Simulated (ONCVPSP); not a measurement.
In (Z = 49): ONCV pseudisation with LDA (Perdew-Wang 92), scalar-relativistic reference atom.

Input for ONCVPSP 4.0.1:

```
# ATOM AND REFERENCE CONFIGURATION
# atsym  z   nc   nv     iexc    psfile
  In 49.00    9    2  -001012      upf
#
#   n    l    f
    1    0    2.00
    2    0    2.00
    2    1    6.00
    3    0    2.00
    3    1    6.00
    3    2   10.00
    4    0    2.00
    4    1    6.00
    4    2   10.00
    5    0    2.00
    5    1    1.00
#
# PSEUDOPOTENTIAL AND OPTIMIZATION
# lmax
    1
#
#   l,   rc,      ep,       ncon, nbas, qcut
    0    2.15    0.00    4    7    3.80
    1    2.60    0.00    4    7    2.50
#
# LOCAL POTENTIAL
# lloc, lpopt,  rc(5),   dvloc0
    4    1    1.40    4.00
#
# VANDERBILT-KLEINMAN-BYLANDER PROJECTORs
# l, nproj, debl
    0    2    3.00
    1    3    1.20
#
# MODEL CORE CHARGE
# icmod, fcfact, rcfact
    4    0.65    0.00
#
# LOG DERIVATIVE ANALYSIS
# epsh1, epsh2, depsh
   -2.00    5.00    0.02
#
# OUTPUT GRID
# rlmax, drl
    6.00    0.01
#
# TEST CONFIGURATIONS
# ncnf
    4
# nvcnf
#   n    l    f
    2
    5    0    2.00
    5    1    0.00
#
    2
    5    0    1.00
    5    1    0.00
#
    2
    5    0    2.00
    5    1    0.50
#
    2
    5    0    0.00
    5    1    3.00
#
```

Command:

```bash
oncvpsp.x < In.dat > In.out
```

Output (shortened: citation, most of the input echo, consistency checks and plot data are left out):

```
ONCVPSP  (Optimized Norm-Conservinng Vanderbilt PSeudopotential)
scalar-relativistic version 4.0.1

#   n    l    f        energy (Ha)
    1    0    2.00    -1.0187332E+03
    2    0    2.00    -1.5256709E+02
    2    1    6.00    -1.3702277E+02
    3    0    2.00    -2.8931181E+01
    3    1    6.00    -2.3840476E+01
    3    2   10.00    -1.5912643E+01
    4    0    2.00    -4.3903327E+00
    4    1    6.00    -2.8683547E+00
    4    2   10.00    -6.8785574E-01
    5    0    2.00    -3.1170944E-01
    5    1    1.00    -9.9150108E-02

Reference configufation results
  iterations    23
  all-electron total energy (Ha)   -5.87644709D+03

Begin loop to  construct optimized pseudo wave functions
and semi-local pseudopoentials for all angular momenta

   Wellstate for l =  0  n =  7
     eigenvalue =   2.6883
     asymptotic potential =   3.1883
     half-point radius =  3.6604

Calculating optimized projector #   1

 for l=   0

    Fraction of norm inside rc  0.360778
    Optimizing pswf for qcut=   3.80 a_B^-1,  ecut=   7.22 Ha
    Residual kinetic energy error=  1.09D-04 Ha
 ERROR pspot:  first pseudo wave function has node,          program will stop
 ERROR pspot: try changing psp parameters for this l
```

The run stopped because the optimised pseudo-wave of the first projector has a node, so the radial equation cannot be inverted for a potential.

The run took about 0.27 s on one core of a shared server CPU.
